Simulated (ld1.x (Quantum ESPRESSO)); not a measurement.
## Pseudopotential generation for H (Z = 1): TM, PBE, non-relativistic.

```json
{
 "Element": "hydrogen (H)",
 "Generator": "ld1.x (Quantum ESPRESSO) 7.5",
 "Type": "norm-conserving Troullier–Martins (Kleinman–Bylander form)",
 "Functional": "PBE",
 "Relativity": "non-relativistic",
 "Frozen core": "none",
 "Valence charge": "1",
 "Reference configuration": "1s1",
 "Partial waves": "2p channel at 0.25 Ry: rc 1.10 bohr; 1s (bound): rc 1.35 bohr",
 "Local potential": "the s channel",
 "Core correction": "none"
}
```

All-electron outer shells of the reference configuration (PBE, non-relativistic, ld1.x):

| shell | level (eV) | outermost node (bohr) | outermost maximum (bohr) |
| --- | --- | --- | --- |
| 1s | -6.49 | – | 1.03 |

(1) Estimate the cutoffs (Ry, on a coarse ladder) from which the occupation-weighted sum of valence levels, in a spherical-Bessel basis at the reference potential, stays within 10 and 1 mRy of its value at 400 Ry.

(2) Does the potential have ghost states?

Answers

(1) 18 Ry and 35 Ry.

(2) No extra level below or beside the all-electron valence levels (p, s, d, f tested).

The calculation behind this took 0.27 s on one thread (processor not recorded).
